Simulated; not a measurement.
Saddle point of CH8NOSi, doublet (SiNH₅ ([NH2][SiH3]) + CH₃O ([CH3][O]) → SiNH₄ ([NH][SiH3]) + CH₄O ([CH3][OH]); bonds formed: H1–O4; bonds broken: H1–N2), PBE0-D4/def2-TZVP structure:

```
atom    x (Å)    y (Å)    z (Å)
  H1  -1.2157   0.2200   0.2650
  N2  -0.6482  -0.0736   1.3346
 Si3   1.0905  -0.2135   1.3171
  O4  -1.5375   0.0149  -0.8287
  C5  -0.5345   0.3600  -1.7240
  H6  -1.1174  -0.9176   1.6573
  H7   1.6666   1.1007   0.9451
  H8   1.5297  -0.5992   2.6856
  H9   1.5875  -1.2424   0.3577
 H10  -0.0655   1.3255  -1.4928
 H11   0.2452  -0.4123  -1.8028
 H12  -1.0006   0.4373  -2.7143
```

Energies are electronic, without zero-point energy. Barriers and step energies count from the start structure reached by relaxing down the imaginary mode; all methods use the PBE0-D4 structures, on which another method's saddle can fall below an end. Program: an electronic-structure code. Basis: def2-TZVPP, with def2-QZVPP for the basis limit. Cores are frozen in the correlated methods; orbitals are unrestricted. B3LYP uses VWN-RPA correlation. Extrapolation: Hartree–Fock as exp(−7.88 √X), correlation as X^−2.97.

```json
{"method": "SPW92", "barrier (kJ/mol)": "-14.6", "step energy (kJ/mol)": "19.2"}
{"method": "PBE-D4", "barrier (kJ/mol)": "13.4", "step energy (kJ/mol)": "19.6"}
{"method": "BLYP-D4", "barrier (kJ/mol)": "19.4", "step energy (kJ/mol)": "18.8"}
{"method": "r2SCAN-D4", "barrier (kJ/mol)": "29.2", "step energy (kJ/mol)": "19.5"}
{"method": "B97M-V", "barrier (kJ/mol)": "48.1", "step energy (kJ/mol)": "24.0"}
{"method": "PBE0-D4", "barrier (kJ/mol)": "46.9", "step energy (kJ/mol)": "20.3"}
{"method": "B3LYP-D4", "barrier (kJ/mol)": "43.9", "step energy (kJ/mol)": "19.2"}
{"method": "r2SCAN0-D4", "barrier (kJ/mol)": "58.0", "step energy (kJ/mol)": "21.1"}
{"method": "BHLYP-D4", "barrier (kJ/mol)": "84.9", "step energy (kJ/mol)": "22.8"}
{"method": "CAM-B3LYP-D4", "barrier (kJ/mol)": "58.7", "step energy (kJ/mol)": "19.7"}
{"method": "wB97X-V", "barrier (kJ/mol)": "66.0", "step energy (kJ/mol)": "21.6"}
{"method": "wB97M-V", "barrier (kJ/mol)": "65.9", "step energy (kJ/mol)": "20.0"}
{"method": "B2PLYP", "barrier (kJ/mol)": "?", "step energy (kJ/mol)": "15.1"}
{"method": "PBE-QIDH", "barrier (kJ/mol)": "?", "step energy (kJ/mol)": "16.3"}
{"method": "RPA on PBE", "barrier (kJ/mol)": "?", "step energy (kJ/mol)": "13.3"}
{"method": "HF", "barrier (kJ/mol)": "162.7", "step energy (kJ/mol)": "29.9"}
{"method": "MP2", "barrier (kJ/mol)": "60.4", "step energy (kJ/mol)": "3.6"}
{"method": "CCSD", "barrier (kJ/mol)": "78.9", "step energy (kJ/mol)": "13.0"}
{"method": "CCSD(T)", "barrier (kJ/mol)": "63.8", "step energy (kJ/mol)": "12.0"}
```

Problem. Fill in the withheld barriers. (Judge from chemistry; the value comes from the calculation.)

Solution. Computed: PBE-QIDH 66.7; RPA on PBE 40.3; B2PLYP 53.5 kJ/mol. Each is the energy of the saddle less that of the start structure, by the same method.

For comparison, the barrier by CCSD(T) at an estimated basis limit (MP2 extrapolated from triple and quadruple zeta, plus CCSD(T) − MP2 in triple zeta) is 62.2 kJ/mol.

T1 diagnostic: at most 0.028. ⟨S²⟩ of the unrestricted Hartree–Fock references: 0.76 to 0.79 (a pure state has 0.75).

Radical steps of this kind take place in plasma deposition and etching.

Labels in which every atom is bracketed show which atoms are joined, not bond orders.

For scale, one of the runs: CCSD(T)/def2-TZVPP, 247 basis functions, launched by `dft run in.yaml --threads 8 --pin off --events-out ev --progress --plain --max-ram 19148MiB`. Time: 92 s of wall clock on 8 CPU threads of an AMD EPYC 9R45; the host was shared. Peak host memory: 14 GiB.
